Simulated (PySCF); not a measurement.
A GIAO shielding run with PySCF (density fitting, non-relativistic, gas phase) on `C=CC[Si@@H](P)C([SiH3])[SiH3]`, C₄H₁₅PSi₃:

```
$ OMP_NUM_THREADS=1 python probes_run.py task.json out

{"job": {"kind": "nmr", "xc": "PBE0", "basis": "pcSseg-1"}, "charge": 0, "multiplicity": 1}
C      3.005357    -0.669446    -0.447971
C      2.428476     0.471307    -0.115072
C      1.552465     0.670163     1.068205
Si    -0.258120     0.941381     0.495221
P     -0.160793     2.571899    -1.054413
C     -0.979859    -0.617143    -0.326296
Si    -0.907333    -2.154832     0.793172
Si    -2.725546    -0.299266    -1.018148
H      3.615025    -0.767666    -1.329964
H      2.898351    -1.553770     0.159514
H      2.550597     1.346917    -0.744032
H      1.609453    -0.188014     1.735007
H      1.881947     1.549654     1.623221
H     -1.055131     1.314901     1.682307
H      0.483494     3.478233    -0.230020
H     -1.401149     3.102579    -0.757939
H     -0.342038    -0.831194    -1.190124
H      0.481753    -2.505904     1.098598
H     -1.617220    -1.889018     2.045595
H     -1.526951    -3.294499     0.112516
H     -3.646197    -0.033650     0.090433
H     -2.703258     0.857517    -1.918252
H     -3.188078    -1.473166    -1.761478
```

Hardware: 1 thread of an Intel Xeon, shared host. The job also computes population analyses, field gradients.

(1) How large is the calculation?

(2) How long does it take, and how much memory does it need?

Answers

(1) 96 electrons, 239 basis functions and 1334 auxiliary functions.

(2) 2.7 min of wall time, with 12 SCF cycles and 4 response iterations; peak memory 1.1 GiB. Times on a shared host scatter by some tens of per cent.
